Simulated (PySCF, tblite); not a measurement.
Isomers of C6H9FSi. Level: GFN2-xTB in tblite, geometry and Hessian alike; calculated harmonic values, unscaled, isolated species. The method is semi-empirical: single wavenumbers can be off by several per cent or more. Modes of hydrogen on silicon can be 10 to 20 % off. One conformer each.

Electronic energies: PBE0/pcSseg-1 single points on the GFN2-xTB geometries (PySCF, gas phase).

```tsv
SMILES	electronic energy, lowest = 0 (kJ/mol)
CCC1=C[SiH2]C=C1F	38.4
CC#C[C@H]1C[Si@H](F)C1	0.0
C#C[C@@]1(F)CC[SiH2]C1	130.7
```

How do GFN2-xTB zero-point energies change the relative energies?

```json
{"SMILES": "CC#C[C@H]1C[Si@H](F)C1", "ZPE (kJ/mol)": "338.4", "of it from modes above 1550 cm⁻¹": "172.1", "electronic (kJ/mol)": "0.0", "with ZPE, lowest = 0 (kJ/mol)": "0.0", "lowest mode (cm⁻¹)": "16", "rings": "1"}
{"SMILES": "CCC1=C[SiH2]C=C1F", "ZPE (kJ/mol)": "335.0", "of it from modes above 1550 cm⁻¹": "173.7", "electronic (kJ/mol)": "38.4", "with ZPE, lowest = 0 (kJ/mol)": "35.1", "lowest mode (cm⁻¹)": "68", "rings": "1"}
{"SMILES": "C#C[C@@]1(F)CC[SiH2]C1", "ZPE (kJ/mol)": "332.4", "of it from modes above 1550 cm⁻¹": "168.7", "electronic (kJ/mol)": "130.7", "with ZPE, lowest = 0 (kJ/mol)": "124.7", "lowest mode (cm⁻¹)": "67", "rings": "1"}
```

The zero-point energies span 6.0 kJ/mol, from `C#C[C@@]1(F)CC[SiH2]C1` to `CC#C[C@H]1C[Si@H](F)C1`. The order is unchanged.

And how do the electronic energies of GFN2-xTB itself compare?

`CC#C[C@H]1C[Si@H](F)C1` 0.0; `CCC1=C[SiH2]C=C1F` 72.5; `C#C[C@@]1(F)CC[SiH2]C1` 127.1 kJ/mol, lowest = 0. Against the energies above, taken from the same isomer `CC#C[C@H]1C[Si@H](F)C1`, the largest difference is 34.1 kJ/mol.

Wall time of the runs with 17 atoms in the input: PBE0/pcSseg-1 NMR shielding in PySCF (3 runs), 31 to 67 s each. They ran on one thread of Arm Neoverse N1 or Arm Neoverse V1. The times give a sense of scale. The hosts were shared, so the times are rough.
